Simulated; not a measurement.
Reactions of H3IOSi, SMILES `O[SiH2]I`.

Computed with an electronic-structure code on PBE0-D4/def2-TZVP structures; ΔE is electronic, products minus reactants. CCSD(T)/CBS adds triple-zeta CCSD(T) − MP2 to the extrapolated MP2 energy (def2 sets, frozen cores). This one scheme is used for every species. Functionals use def2-TZVPP. B3LYP here is the variant with VWN-RPA as its local correlation; programs differ in this. def2 core potentials past Kr. For Ga, Ge, I, Sn outer-core shells are correlated without core-valence functions, which leaves a few kJ/mol of doubt a bond. Scalar relativity is left out up to krypton. Each species was taken in one conformer, which may not be the lowest.

| reaction | B3LYP-D4 (kJ/mol) | MP2/CBS(def2) (kJ/mol) | ωB97X-V (kJ/mol) | r2SCAN-D4 (kJ/mol) | CCSD(T)/CBS(def2) (kJ/mol) |
| --- | --- | --- | --- | --- | --- |
| `O[SiH2]I` + `S[SiH2]Cl` → `O[SiH2]S[SiH2]Cl` + HI | 13 | 20 | 15 | 15 | 17 |
| `O[SiH2]I` + `F[B](F)[AlH2]` → `O[SiH2]B(F)F` + `[AlH2][I]` | -66 | -67 | -68 | -70 | -68 |
| `O[SiH2]I` + `F[SiH2]C#[C][GeH3]` → `O[SiH2]C#[C][GeH3]` + `F[SiH2]I` | 6 | 6 | 6 | 6 | 6 |
| `O[SiH2]I` + H₂S → `O[SiH2]S` + HI | 23 | 31 | 22 | 22 | 26 |
| `O[SiH2]I` + `F[SiH2]C1C[SiH2]1` → `O[SiH](I)[SiH2]F` + `C1C[SiH2]1` | 29 | 44 | 33 | 31 | 37 |
| `O[SiH2]I` + `O[Si](O)(O)CF` → `O[SiH2]C[Si](O)(O)O` + `FI` | 104 | 118 | 109 | 111 | 108 |
| `O[SiH2]I` + `[CH3][SnH2][SiH2]N` → `[CH3][SnH2][SiH2]O` + `N[SiH2]I` | -5 | -4 | -5 | -4 | -4 |
| `O[SiH2]I` + `C[O][Ge][Cl]` → `Cl[SiH2]I` + `C[O][Ge][OH]` | 51 | 41 | 43 | 46 | 43 |
| `O[SiH2]I` + `CCOCC#N` → `C[SiH](O)I` + `COCC#N` | -46 | -48 | -44 | -48 | -45 |
| `O[SiH2]I` + `C[BH][SnH2][GaH2]` → `CB[SiH](O)I` + `[GaH2][SnH3]` | 2 | 17 | 3 | 1 | 11 |

Largest T1 diagnostic: 0.015, for `C[O][Ge][OH]`.

Wall-clock times of runs on species here (2 to 15 atoms): PBE0-D4/def2-TZVPP single point (30 runs), 0.25 to 14 s each on 2 to 4 threads, plus one NVIDIA H100 GPU for 3 of the runs; PBE0-D4/def2-TZVP vibrational analysis (19 runs), 2.9 s to 9 min each on 2 to 4 threads, plus one NVIDIA H100 GPU for one of the runs. They ran on various AMD EPYC, Arm Neoverse and Intel Xeon processors (where recorded). Some hosts and some GPUs were shared with other jobs. The program was a development build.
